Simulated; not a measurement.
Input (RPA@PBE/def2-QZVPP):
A basis named .json is the Basis Set Exchange file of that set.

Input:
```yaml
crystal:
  periodic: [false, false, false]
  atoms:
    - {symbol: Cr, position_ang: [-0.00000000, 0.00000000, -0.00000000]}
    - {symbol: O, position_ang: [-1.11336117, -1.17073606, -0.14895301]}
    - {symbol: O, position_ang: [-0.05768559, 1.30204394, -0.96630065]}
    - {symbol: O, position_ang: [1.17104676, -0.13130788, 1.11525367]}
basis:
  gaussian:
    orbitals: def2-QZVPP.json
hamiltonian:
  xc: pbe
total_charge: -1
magnetization: {spin_polarized: true, initial_magnetization: 1}
correlation: {method: rpa, electrons: outside_noble_gas}
```

End of the output:

```
integrals: 0.84 GiB planned
1709 factors; integrals over basis functions are off by at most 1.2e-3 eV
mean field: 1.62 GiB planned
mean field evaluation 1: about -34543.5989 eV, gradient 7.3e1 eV
mean field evaluation 2: about -34543.6006 eV, gradient 7.3e1 eV
mean field evaluation 4: about -34466.8186 eV, gradient 1.9e2 eV
mean field evaluation 8: about -34558.8671 eV, gradient 2.9e-2 eV
mean field evaluation 16: about -34556.9078 eV, gradient 9.7e0 eV
mean field evaluation 32: about -34557.2271 eV, gradient 2.8e-6 eV
mean field evaluation 64: about -34517.5753 eV, gradient 8.1e1 eV
mean field evaluation 96: about -34558.8217 eV, gradient 2.8e0 eV
mean field -34558.86703834 eV, -1270.0149388176 hartree, gradient 2.6e-6 eV, S^2 0.763046; 8 other end points of the search recorded, 0 dependent functions left out
12 core orbitals not correlated
reference -34497.46797454 eV, -1267.7585648408 hartree; 13, 12 occupied and 239, 240 virtual orbitals, 1709 factors
Total energy: -34544.79743276 eV, -1269.4978903493 hartree
```
